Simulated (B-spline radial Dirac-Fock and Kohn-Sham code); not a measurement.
## Compton profile of Pa³⁺

System: the Pa³⁺ ion, [Rn] 5f2.

Method: the impulse approximation on relativistic Hartree-Fock (Dirac-Fock) wave functions, averaged over the configuration. Computed with an atomic code on a B-spline grid. pz is in atomic units of momentum; subshell profiles are per electron, for a selection of subshells; open shells are spread over both j values by their weights.

```tsv
pz	J total	J 2p3/2	J 4d3/2	J 5f7/2	J 6p3/2
0.56	9.078	0.0154	0.0600	0.199	0.389
0.79	8.300	0.0154	0.0600	0.197	0.305
1.1	7.176	0.0154	0.0600	0.188	0.172
1.6	5.896	0.0154	0.0600	0.155	0.0455
2.2	4.982	0.0154	0.0598	0.103	0.0223
3.1	3.774	0.0154	0.0589	0.0463	0.0169
4.4	2.676	0.0154	0.0543	0.0116	0.00380
6.2	2.018	0.0154	0.0408	0.00199	0.00203
8.8	1.313	0.0152	0.0185	0.00139	0.000807
12	0.7846	0.0147	0.00498	0.000956	0.000209
17	0.4178	0.0133	0.00231	0.000298	0.000151
25	0.1862	0.00973	0.00161	3.71e-05	2.20e-05
35	0.08263	0.00546	0.000493	3.32e-06	1.35e-05
49	0.03353	0.00206	8.02e-05	< 1e-6	7.48e-06
69	0.01294	0.000496	8.24e-06	< 1e-6	1.86e-06
```

Task: What is the peak value J(0), and which subshell contributes most to it?

Result: J(0) = 9.852. The 6p3/2 subshell gives the largest part, 18 %.

Mean momentum ⟨p⟩ by subshell (a.u.): 1s1/2 109, 2s1/2 38.8, 2p1/2 50.3, 2p3/2 40.8, 3s1/2 19.2, 3p1/2 22.9, 3p3/2 20.0, 3d3/2 24.1, 3d5/2 23.2, 4s1/2 10.3, 4p1/2 11.6, 4p3/2 10.4, 4d3/2 11.6, 4d5/2 11.3, 4f5/2 12.3, 4f7/2 12.1, 5s1/2 5.05, 5p1/2 5.42, 5p3/2 4.88, 5d3/2 4.91, 5d5/2 4.74, 5f5/2 3.47, 5f7/2 3.39, 6s1/2 2.14, 6p1/2 2.19, 6p3/2 1.92.
